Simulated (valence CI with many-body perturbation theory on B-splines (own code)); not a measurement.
## Lv LXVI: E2, M1 decay

Computed by valence CI with perturbative core correlation (CI+MBPT): five valence electrons over a frozen Dirac-Fock core [Kr] 4d10, a basis of 7 s, 7 p, 7 d, 7 f, 4 g, 2 h functions for each j, with the one-electron correlation potential Σ1, the two-electron term Σ2, the three-electron term Σ3, Breit, model QED; selected CI, second order for the rest, scaled by the run's own slope (own B-spline code, finite nucleus).

The last digits are not significant, and no measured levels were compared; by estimate large intervals hold to a few tenths of a per cent, small ones and those within an open d or f shell to about a per cent. Among the levels kept, up to 430 cm⁻¹ of a level comes from second order outside the variational space, and about a tenth of that is noise between levels of different J, which matters for small intervals. Only levels of the ground parity were solved; by the run's estimate the other parity begins above the list, which can be wrong where configurations are misplaced. The start configuration was taken from a lighter ion of the sequence.

Lines 51 to 100 of 120 in falling wavelength, among levels below 986950 cm⁻¹, chosen from the decays that carry over 1 % of a level's rate. Wavelengths and rates use the calculated energies. Electric multipoles are in the length gauge, E1 and E2 with the static RPA response of the core. Weak lines are less certain than strong ones. Lines between different terms over intervals too small for the method are left out, as are lines whose strength nearly cancels. Branching is blank where the lifetime is uncertain.

Levels are named by their leading jj configuration (3d3/2^4 stands for four electrons in 3d with j = 3/2), which in mixed levels can hold well under half, so a name can repeat and another be missing. Letters in brackets count levels of one name in rising energy.

```csv
λ vac (Å),Upper,Lower,Type,A (s⁻¹),Branch %
271.6,(4f5/2^3 4f7/2^2) J=9/2 [b],(4f5/2^4 4f7/2) J=7/2 [b],M1,2.31e+05,17.3
268.9,(4f5/2^3 4f7/2^2) J=13/2 [a],(4f5/2^4 4f7/2) J=11/2 [a],M1,5.25e+05,34.6
268.6,(4f5/2^3 4f7/2^2) J=5/2 [c],(4f5/2^4 4f7/2) J=5/2 [b],M1,1.46e+05,23.0
265.2,(4f5/2^3 4f7/2^2) J=11/2 [a],(4f5/2^4 4f7/2) J=9/2 [a],M1,9.90e+05,58.3
265.1,(4f5/2^4 4f7/2) J=7/2 [a],(4f5/2^5) J=5/2,M1,1.86e+06,100.0
264.3,(4f5/2^3 4f7/2^2) J=11/2 [d],(4f5/2^4 4f7/2) J=11/2 [b],M1,1.44e+05,17.0
263.3,(4f5/2^3 4f7/2^2) J=9/2 [d],(4f5/2^4 4f7/2) J=9/2 [b],M1,8.49e+04,6.2
262.2,(4f5/2^3 4f7/2^2) J=11/2 [c],(4f5/2^4 4f7/2) J=9/2 [b],M1,3.92e+05,29.8
260.7,(4f5/2^3 4f7/2^2) J=9/2 [c],(4f5/2^4 4f7/2) J=7/2 [b],M1,5.53e+05,60.3
259.9,(4f5/2^3 4f7/2^2) J=15/2 [a],(4f5/2^4 4f7/2) J=15/2,M1,1.45e+06,88.7
255.0,(4f5/2^4 4f7/2) J=5/2 [a],(4f5/2^5) J=5/2,M1,1.59e+06,100.0
253.9,(4f5/2^3 4f7/2^2) J=3/2 [a],(4f5/2^4 4f7/2) J=1/2,M1,1.29e+06,57.0
253.0,(4f5/2^3 4f7/2^2) J=1/2,(4f5/2^4 4f7/2) J=1/2,M1,3.59e+05,15.0
249.2,(4f5/2^4 4f7/2) J=3/2 [a],(4f5/2^5) J=5/2,M1,9.67e+05,100.0
248.8,(4f5/2^3 4f7/2^2) J=17/2 [a],(4f5/2^4 4f7/2) J=15/2,M1,1.12e+06,100.0
248.7,(4f5/2^3 4f7/2^2) J=15/2 [b],(4f5/2^4 4f7/2) J=13/2,M1,7.45e+05,99.9
248.7,(4f5/2^3 4f7/2^2) J=5/2 [a],(4f5/2^4 4f7/2) J=3/2 [a],M1,1.01e+06,29.8
248.4,(4f5/2^3 4f7/2^2) J=13/2 [a],(4f5/2^4 4f7/2) J=15/2,M1,2.13e+04,1.4
248.2,(4f5/2^3 4f7/2^2) J=7/2 [c],(4f5/2^4 4f7/2) J=9/2 [b],M1,4.15e+05,47.8
245.5,(4f5/2^3 4f7/2^2) J=9/2 [d],(4f5/2^4 4f7/2) J=7/2 [b],M1,2.18e+05,16.0
244.2,(4f5/2^3 4f7/2^2) J=9/2 [a],(4f5/2^4 4f7/2) J=7/2 [a],M1,3.01e+06,92.0
243.1,(4f5/2^3 4f7/2^2) J=5/2 [a],(4f5/2^4 4f7/2) J=5/2 [a],M1,1.25e+06,36.7
242.2,(4f5/2^3 4f7/2^2) J=13/2 [b],(4f5/2^4 4f7/2) J=13/2,M1,2.03e+05,24.3
242.0,(4f5/2^3 4f7/2^2) J=11/2 [d],(4f5/2^4 4f7/2) J=9/2 [b],M1,6.74e+04,8.0
242.0,(4f5/2^3 4f7/2^2) J=7/2 [b],(4f5/2^4 4f7/2) J=9/2 [a],M1,9.32e+05,78.2
242.0,(4f5/2^3 4f7/2^2) J=11/2 [b],(4f5/2^4 4f7/2) J=13/2,M1,8.58e+04,
240.7,(4f5/2^3 4f7/2^2) J=9/2 [b],(4f5/2^4 4f7/2) J=9/2 [a],M1,6.25e+05,46.8
239.6,(4f5/2^3 4f7/2^2) J=3/2 [a],(4f5/2^4 4f7/2) J=3/2 [a],M1,7.55e+05,33.3
239.5,(4f5/2^3 4f7/2^2) J=9/2 [c],(4f5/2^4 4f7/2) J=11/2 [a],M1,2.69e+05,29.3
239.4,(4f5/2^3 4f7/2^2) J=5/2 [c],(4f5/2^4 4f7/2) J=7/2 [b],M1,1.92e+05,30.2
239.1,(4f5/2^3 4f7/2^2) J=7/2 [a],(4f5/2^4 4f7/2) J=5/2 [a],M1,1.78e+06,64.8
238.8,(4f5/2^3 4f7/2^2) J=1/2,(4f5/2^4 4f7/2) J=3/2 [a],M1,2.03e+06,85.0
238.1,(4f5/2^3 4f7/2^2) J=13/2 [b],(4f5/2^4 4f7/2) J=11/2 [a],M1,3.02e+04,3.6
237.9,(4f5/2^3 4f7/2^2) J=11/2 [b],(4f5/2^4 4f7/2) J=11/2 [a],M1,4.44e+05,
235.4,(4f5/2^4 4f7/2) J=1/2,(4f5/2^5) J=5/2,E2,2.70e+02,36.1
234.6,(4f5/2^3 4f7/2^2) J=5/2 [a],(4f5/2^4 4f7/2) J=7/2 [a],M1,1.11e+06,32.7
234.4,(4f5/2^3 4f7/2^2) J=3/2 [a],(4f5/2^4 4f7/2) J=5/2 [a],M1,2.00e+05,8.8
232.4,(4f5/2^3 4f7/2^2) J=13/2 [c],(4f5/2^4 4f7/2) J=11/2 [a],M1,4.29e+05,89.6
232.4,(4f5/2^3 4f7/2^2) J=7/2 [c],(4f5/2^4 4f7/2) J=7/2 [b],M1,3.94e+05,45.3
232.2,(4f5/2^3 4f7/2^2) J=9/2 [c],(4f5/2^4 4f7/2) J=9/2 [a],M1,1.82e+04,2.0
230.9,(4f5/2^3 4f7/2^2) J=7/2 [a],(4f5/2^4 4f7/2) J=7/2 [a],M1,6.89e+05,25.1
230.7,(4f5/2^3 4f7/2^2) J=11/2 [b],(4f5/2^4 4f7/2) J=9/2 [a],M1,5.78e+04,
227.1,(4f5/2^3 4f7/2^2) J=5/2 [b],(4f5/2^4 4f7/2) J=3/2 [a],M1,4.76e+05,21.9
227.0,(4f5/2^3 4f7/2^2) J=19/2,(4f5/2^4 4f7/2) J=15/2,E2,7.13e+01,9.9
226.6,(4f5/2^3 4f7/2^2) J=9/2 [d],(4f5/2^4 4f7/2) J=11/2 [a],M1,5.39e+05,39.5
225.8,(4f5/2^3 4f7/2^2) J=11/2 [c],(4f5/2^4 4f7/2) J=11/2 [a],M1,9.08e+04,6.9
225.6,(4f5/2^4 4f7/2) J=9/2 [a],(4f5/2^5) J=5/2,E2,1.69e+02,3.8
225.1,(4f5/2^3 4f7/2^2) J=3/2 [b],(4f5/2^4 4f7/2) J=1/2,M1,1.66e+05,15.4
223.3,(4f5/2^3 4f7/2^2) J=17/2 [b],(4f5/2^4 4f7/2) J=15/2,M1,1.70e+03,96.6
222.4,(4f5/2^3 4f7/2^2) J=5/2 [b],(4f5/2^4 4f7/2) J=5/2 [a],M1,1.38e+06,63.3
```

Timing: the calculation behind this needed 7.5 min of wall time on one thread of Intel Xeon at 2.3 GHz. The host was shared with other jobs.
